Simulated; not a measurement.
Values are calculated unless marked as measured or tabulated.
All-electron atom: Am82+ in [Ne] 3s2 3p1 (the NIST ground configuration). Code: a radial shooting solver on a logarithmic mesh with Libxc functionals. Model: scalar-relativistic Kohn-Sham, BLYP, spin-unpolarised, spherical densities, finite nucleus; Fermi nuclear charge, rms radius 5.9048 fm.

Normalised radial functions P(r) = r R(r), r in bohr:

```
   r/bohr * 1s, o 2s, + 3s (the largest magnitude, 7.65, reaches the edge; | marks zero, & curves that meet)
0.0005297                             | +o    *
0.0006575                             | + o    *
0.0008095                             | + o     *
 0.001005                             | +  o      *
 0.001247                             |  + o       *
 0.001535                             |  +  o        *
 0.001905                             |  +   o         *
 0.002346                             |   +  o           *
 0.002911                             |   +   o            *
 0.003613                             |   +   o              *
 0.004449                             |   +    o               *
 0.005521                             |   +    o                *
 0.006853                             |   +   o                  *
 0.008437                             |  +   o                   *
  0.01047                             | +   o                   *
    0.013                             |+ o                    *
    0.016                            +o                    *
  0.01986                         o+  |                *
  0.02445                     o  +    |            *
  0.03035                 o     +     |        *
  0.03766              o       +      |    *
  0.04637             o          +    |  *
  0.05755               o           + |*
  0.07142                  o          *  +
  0.08794                     o       *      +
   0.1091                         o   *          +
   0.1355                           o *          +
   0.1668                            o*        +
    0.207                             &    +
   0.2548                             & +
   0.3163                             &+
   0.3925                             &
```

1s: eigenvalue -133617 eV, 0 radial nodes, <r> = 0.0130 bohr, 90 % of the charge inside 0.0242 bohr. 2s: eigenvalue -31575 eV, 1 radial node at r = 0.0158 bohr, <r> = 0.0540 bohr, 90 % of the charge inside 0.0844 bohr. 3s: eigenvalue -12808.9 eV, 2 radial nodes at r = 0.0147, 0.0637 bohr, <r> = 0.131 bohr, 90 % of the charge inside 0.192 bohr.

Run time: the run behind this took 0.08 s on one thread (processor not recorded).
